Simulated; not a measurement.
C2H5BTe. The species carries charge 0 and has multiplicity 1. Te takes the def2 core potential.

Cartesian coordinates in Å:
```
B 0.263 -0.708 0.055
C -0.847 -0.112 0.965
Te -1.210 0.683 -1.069
C 0.965 0.427 -0.739
H 0.318 -1.861 -0.251
H -1.643 -0.743 1.350
H -0.664 0.765 1.580
H 1.533 0.203 -1.638
H 1.285 1.345 -0.252
```

Task: List the harmonic frequencies (cm⁻¹, unscaled) at PBE0-D4/def2-TZVP. (Estimate.)

Result: Computed: 302, 382, 419, 496, 751, 808, 842, 862, 889, 959, 986, 994, 1071, 1189, 1436, 1454, 2633, 3128, 3129, 3208, 3210.

Task: Is this a minimum?

Result: Yes, all 21 modes are real.

Task: Give the ideal-gas thermochemistry at 298.15 K and 1 bar (rigid rotor, harmonic oscillator; point group Cs, symmetry number 1).

Result: Zero-point energy 174.4 kJ/mol; H(298) − E = 189.0 kJ/mol; entropy 302.5 J/(mol·K), of which translation 172.7, rotation 107.3, vibration 22.5; G(298) − E = 98.8 kJ/mol.

Wall times of runs on this molecule (9 atoms): PBE0-D4/def2-TZVP relaxation, 34 s; PBE0-D4/def2-TZVP vibrational analysis, 95 s. They ran on 2 threads of Arm Neoverse V2. The hosts were shared, and the program was a development build.
